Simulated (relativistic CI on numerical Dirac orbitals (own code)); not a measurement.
**One change at a time: At²⁵⁺**

Base calculation: Dirac-Coulomb-Breit CI, separate exchange-only KLI orbitals for each configuration, QED by a radiative potential, unscaled Slater integrals.

Configurations in the expansion (outside the closed core [Kr]): 4d10.4f14, 4d10.4f13.5s, 4d10.4f12.5s2, 4d10.4f13.5p, 4d10.4f12.5s.5p, 4d10.4f12.5p2, 4d10.4f12.5s.5d, 4d10.4f13.5d, 4d10.4f12.5p.5d, 4d9.4f13.5s2, 4d9.4f14.5s, 4d10.4f13.5f, 4d10.4f13.6s, 4d9.4f13.5s.5p, 4d10.4f12.5d2, 4d10.4f13.6p. Levels of other configurations are missing.

The lowest level and the first level of each name with at least 55 % of one term (blank where a level has no safe partner in the second run):

```csv
Level,Base (cm⁻¹),Shift (cm⁻¹)
4d10.4f14 1S_0,0,0
4d10.4f13.5s 3F°_4,597845,-804
4d10.4f13.5s 3F°_2,651401,-804
4d10.4f13.5p 3D_3,1037041,
4d10.4f13.5p 3G_3,1092434,
4d10.4f12.5s2 3H_6,1245489,+11746
4d10.4f12.5s2 3F_4,1257890,+11893
4d10.4f12.5s2 3H_5,1295794,+11685
4d10.4f12.5s2 3F_3,1312109,+11995
4d10.4f12.5s2 3P_0,1350459,+13206
4d10.4f12.5s2 1I_6,1358191,+12489
4d10.4f12.5s2 3P_1,1370249,+13101
4d10.4f13.5p 3G_5,1381815,
4d10.4f13.5p 3F_4,1403604,
```

At this charge transitions that keep the count of f electrons are usually good to a few per cent. Terms inside the open d or f shell come out 10 to 20 % too wide with unscaled integrals. Levels that differ in their count of f electrons can be misplaced by several ten thousand cm⁻¹, since the correlation energy of f electrons is missing or only estimated; rates across such gaps can be off by orders of magnitude.

Question: One thing was changed in a second run, which moved the levels as shown. Which?
A. QED terms removed
B. valence Slater integrals scaled by 0.9
C. only the first 3 configurations
D. Breit term removed

Answer: C. Only the first 3 configurations. With fewer configurations the levels that remain lose their mixing partners.

LS names give the leading component of a level, which can be under half, so a name can repeat, a term be missing and a line seem to break the LS rules.

Of two timed runs behind this, the shorter took 0.17 s of wall time and the longer 1.4 s, on one thread (processor not recorded).
